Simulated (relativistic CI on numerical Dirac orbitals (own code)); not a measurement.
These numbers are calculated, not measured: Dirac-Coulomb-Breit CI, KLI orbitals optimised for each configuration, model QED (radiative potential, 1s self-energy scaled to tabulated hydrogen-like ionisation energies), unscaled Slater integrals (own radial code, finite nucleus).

The strongest absorption lines from the ground level of an ion, among the configurations computed and to levels below about 424 eV (vacuum wavelength in Å, gf): 29.360 (0.064), 30.553 (0.22), 30.581 (0.3), 30.810 (0.27), 30.907 (3), 31.696 (0.58), 31.755 (1.3), 31.949 (0.04).

Q: Which ion is it?
A. Bk⁴⁹⁺
B. Db⁵⁷⁺
C. Md⁵³⁺
D. Mt⁶¹⁺

A: C. Md⁵³⁺ has 48 electrons and the ground level 4s²4p⁶4d¹⁰4f² ³H4; the strongest line goes to 4s²4p⁶4d⁹4f³ ³I°5. The pattern of lines fixes the number of electrons, and along that sequence the line energies rise steadily with the charge (about as its square where n changes within one kind of shell, about linearly where n is kept but much faster in heavy ions where fine structure, which grows about as Z⁴, sets the gap, and irregularly where shells cross), which fixes Z. Configurations outside the model, such as inner-shell arrays, can give stronger lines. At this charge energies of transitions that change n are usually good to better than 1 %, and those within a shell (Δn = 0) to a few per cent.

LS names give the leading component of a level, which can be under half, so a name can repeat, a term be missing and a line seem to break the LS rules.

Cost: the run behind this needed 1.6 s of wall time on one thread (processor not recorded).
